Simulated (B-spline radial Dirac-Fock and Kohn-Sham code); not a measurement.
Rf⁹³⁺: eigenvalues, ΔSCF and the reference

System: Rf⁹³⁺, [Ne] 3s1 (predicted ground configuration).

The density-functional columns are spherical, spin-unpolarised Dirac-Kohn-Sham results without Breit or QED terms: −ε is minus the orbital energy of the initial state and ΔSCF the difference of two total energies. The reference in the last column comes from ΔSCF Dirac-Fock with Breit, self-energy and vacuum polarisation, finite nucleus, configuration average. All numbers are from an atomic code on a B-spline grid, in eV; a selection of levels is shown. For the 1s level of heavy atoms much of the gap between ΔSCF and the reference is the Breit and QED part, -1114.9 eV here; for other levels the error of the functional can be larger.

```
     level   LDA −ε  LDA ΔSCF  Dirac-Fock
L2 (2p1/2)  40030.8   40358.7     40113.3
L3 (2p3/2)  32635.0   32881.5     32800.4
   M1 (3s)  16614.3   16708.9     16666.7
```

For the outermost level NIST gives 16700 ± 400 eV (theoretical); the differences from it are LDA −ε -85.67, LDA ΔSCF +8.89, Dirac-Fock -33.30 eV.

Values without a named source are computed, but for edge energies of neutral atoms, which are taken from tables.
